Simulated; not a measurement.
Coulomb parameter of the 5f shell of the uranium ion U3+ in the model configuration [Rn] 5f1.5 6d1.5, as a second difference U = [E(n + 0.25) + E(n - 0.25) - 2 E(n)] / (0.25)^2 with all orbitals relaxed. "Bare": the charge of the atom changes with n. "Screened": the 6d shell takes up the change at fixed total charge, which measures U(5f,5f) + U(6d,6d) - 2 U(5f,6d). Calculated with a radial shooting solver on a logarithmic mesh with Libxc functionals: scalar-relativistic Kohn-Sham, LDA (Slater exchange, Perdew-Wang correlation), spin-unpolarised, spherical densities, point nucleus.

case                 configuration  E - E(n) (eV)
start             [Rn] 5f1.5 6d1.5          0.000
bare +0.25       [Rn] 5f1.75 6d1.5         -7.424
bare -0.25       [Rn] 5f1.25 6d1.5          8.297
screened +0.25  [Rn] 5f1.75 6d1.25         -1.632
screened -0.25  [Rn] 5f1.25 6d1.75          1.780

U(bare) = 13.971 eV, U(screened by 6d) = 2.376 eV, against the Slater integral F0(5f,5f) = 18.657 eV with frozen orbitals.

Timing: 5 timed runs behind this took 0.18 to 0.19 s of wall time each (median 0.18 s), on one thread of Arm Neoverse V2. The hosts were shared with other jobs.
